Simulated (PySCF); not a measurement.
## $^{29}$Si chemical shifts

[PySCF 2.14.0 with density-fitted response routines: shieldings: GIAO PBE0/pcSseg-1; geometry: GFN2-xTB; rapidly exchanging positions averaged; no solvent model; no relativistic terms; one computed conformer]

Shieldings were converted by a linear fit to measured shifts: $^{29}$Si: δ = 279.94 − 0.822σ (rms 8.9 ppm, 72 shifts, 25.8 ppm with the 6 outliers that the fit left out vs TMS, solution or neat liquid). A few per cent of atoms miss by over 2 rms, more outside the fitted compound classes.

**Question.** Give the $^{29}$Si shifts of `CNC[C@@H]([SiH3])[Si@H](F)C(F)F`, `C[SiH2]C1=CCC[C@H]1F`, `CN(C)C(=O)CO[SiH2]O[SiH3]`, `F/C=C(\F)[SiH3]`, `CC(=O)[SiH2]CC#N`, `CCc1c(F)cnn1[SiH3]`, `Cc1nn([SiH3])c(C)c1F`.

**Answer.** 
| compound | environment | δ (ppm) |
| --- | --- | --- |
| [CH3:1][NH:2][CH2:3][C@@H:4]([SiH3:5])[Si@H:6]([F:7])[CH:8]([F:9])[F:10] | Si6: silicon bonded to 2 C, F, H | -43.1 |
| [CH3:1][NH:2][CH2:3][C@@H:4]([SiH3:5])[Si@H:6]([F:7])[CH:8]([F:9])[F:10] | Si5: silicon bonded to C, 3 H | -65.5 |
| C[SiH2]C1=CCC[C@H]1F | silicon bonded to 2 C, 2 H | -49.4 |
| [CH3:1][N:2]([CH3:3])[C:4](=[O:5])[CH2:6][O:7][SiH2:8][O:9][SiH3:10] | Si10: silicon bonded to O, 3 H | -50.6 |
| [CH3:1][N:2]([CH3:3])[C:4](=[O:5])[CH2:6][O:7][SiH2:8][O:9][SiH3:10] | Si8: silicon bonded to 2 O, 2 H | -52.3 |
| F/C=C(\F)[SiH3] | silicon bonded to C, 3 H | -74.1 |
| CC(=O)[SiH2]CC#N | silicon bonded to 2 C, 2 H | -56.9 |
| CCc1c(F)cnn1[SiH3] | silicon bonded to N, 3 H | -45.2 |
| Cc1nn([SiH3])c(C)c1F | silicon bonded to N, 3 H | -47.0 |

**Question.** Order these by $^{29}$Si shift, lowest first.
A. C[SiH2]C1=CCC[C@H]1F
B. N#C[C@@H]1CC[C@H]1N[SiH2]F
C. CC(=O)N([SiH2]C#N)C(C)C
D. C[SiH2]n1ncc(F)c1C
E. C#CCNC(=O)[SiH3]

**Answer.** C (-87.6 ppm, silicon bonded to C, N, 2 H), E (-78.1 ppm, silicon bonded to C, 3 H), A (-49.4 ppm, silicon bonded to 2 C, 2 H), D (-30.7 ppm, silicon bonded to C, N, 2 H), B (-20.1 ppm, silicon bonded to F, N, 2 H).

Cost: 12 timed runs behind this (PBE0/pcSseg-1 NMR shielding; inputs of 9 to 23 atoms) took 6.3 s to 2.3 min of wall time each (median 72 s), on one thread of various Arm Neoverse and Intel Xeon processors. The hosts were shared with other jobs.
